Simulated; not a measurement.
Calculated with an electronic-structure code (gas phase, PBE0-D4/def2-TZVP geometries, no zero-point term in ΔE). CBS: MP2 limit from def2 TZ/QZ plus the TZ coupled-cluster correction, frozen cores. Functionals use def2-TZVPP. B3LYP here is the variant with VWN-RPA as its local correlation; programs differ in this. For Ge, Se outer-core shells are correlated without core-valence functions, which leaves a few kJ/mol of doubt a bond. Scalar relativity is left out up to krypton. Each species was taken in one conformer, which may not be the lowest.

Reaction (redistribution): `B[Se]C=O` + `C[SiH2][GeH2][PH2]` → `C[SiH2][Se]C=O` + `[BH2][GeH2][PH2]`

```
             level  ΔE (kJ/mol)
         r2SCAN-D4         59.1
          B3LYP-D4         58.5
            r2SCAN         58.7
             B3LYP         56.9
    MP2/def2-TZVPP         60.3
   CCSD/def2-TZVPP         59.0
SCS-MP2/def2-QZVPP         55.3
      HF/CBS(def2)         46.6
```

Question: What does CCSD(T)/CBS give? (Estimate.)

Answer: Computed: +57.2 kJ/mol. The listed levels differ from it by 1.9, 1.3, 1.5, -0.3, 3.1, 1.8, -1.9, -10.6 kJ/mol.

Largest T1 diagnostic among the species: 0.016.

In def2-TZVPP, CCSD(T) changes the Hartree–Fock value by +14.1 kJ/mol (the triples alone add +2.2 kJ/mol) and MP2 changes it by +13.2 kJ/mol.

CCSD(T)/CBS has its own doubt, a few kJ/mol and more with outer-core shells, so smaller differences from it don't rank the levels.

Wall times of runs on species here (7 to 13 atoms): PBE0-D4/def2-TZVPP single point (4 runs), 3.4 to 17 s each; r2SCAN-D4/def2-TZVPP single point (4 runs), 4.5 to 18 s each; PBE0-D4/def2-TZVP relaxation (4 runs), 36 s to 2.7 min each; CCSD(T)/def2-TZVPP single point (4 runs), 56 s to 12 min each. They ran on 2 to 4 threads of various AMD EPYC, Arm Neoverse and Intel Xeon processors. The hosts were shared, so the times are rough. The program was a development build.
